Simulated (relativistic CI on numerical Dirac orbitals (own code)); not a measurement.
Db CIII: computed level list

These numbers are calculated, not measured: Dirac-Coulomb-Breit CI, orbitals from a KLI potential per configuration, model QED (radiative potential, 1s self-energy scaled to tabulated hydrogen-like ionisation energies), unscaled Slater integrals (own radial code, finite nucleus).

Configurations in the expansion (outside the closed core 1s2): 2s, 2p, 3s, 3p, 3d, 4s, 4p, 4d, 4f, 5s, 5p, 5d, 5f, 5g. Levels of other configurations are missing.

The lowest level is 2s 2S_1/2, with 100 % of that term; Hund's rules for 2s give 2S with J = 1/2, in agreement.

```tsv
No.	Configuration	Term	J	E (eV)	%	Next component (%)	jj configuration (%)
1	2s	2S	1/2	0.0	100		2s (100)
2	2p	2P°	1/2	333.0	100		2p1/2 (100)
3	2p	2P°	3/2	8533.2	100		2p3/2 (100)
4	3s	2S	1/2	26609.3	100		3s (100)
5	3p	2P°	1/2	26689.0	100		3p1/2 (100)
6	3p	2P°	3/2	29143.0	100		3p3/2 (100)
7	3d	2D	3/2	29150.1	100		3d3/2 (100)
8	3d	2D	5/2	29709.1	100		3d5/2 (100)
9	4s	2S	1/2	35503.0	100		4s (100)
10	4p	2P°	1/2	35533.4	100		4p1/2 (100)
11	4p	2P°	3/2	36550.8	100		4p3/2 (100)
12	4d	2D	3/2	36554.2	100		4d3/2 (100)
13	4f	2F°	5/2	36792.5	100		4f5/2 (100)
14	4d	2D	5/2	36792.9	100		4d5/2 (100)
15	4f	2F°	7/2	36903.9	100		4f7/2 (100)
16	5s	2S	1/2	39458.0	100		5s (100)
17	5p	2P°	1/2	39472.8	100		5p1/2 (100)
18	5p	2P°	3/2	39984.8	100		5p3/2 (100)
19	5d	2D	3/2	39986.6	100		5d3/2 (100)
20	5f	2F°	5/2	40108.7	100		5f5/2 (100)
21	5d	2D	5/2	40108.9	100		5d5/2 (100)
22	5g	2G	7/2	40166.1	100		5g7/2 (100)
23	5f	2F°	7/2	40166.2	100		5f7/2 (100)
24	5g	2G	9/2	40199.6	100		5g9/2 (100)
```

Energies count from the lowest computed level; ° marks odd parity. Filled j subshells are mostly left out of the jj labels.

The mean weight of the leading LS term, summed over parents, in these 24 levels is 100 %, and that of the leading jj configuration (from the same eigenvectors) 100 %.

At this charge energies of transitions that change n are usually good to better than 1 %, and those within a shell (Δn = 0) to a few per cent.

The calculation behind this took 0.65 s on one thread (processor not recorded).
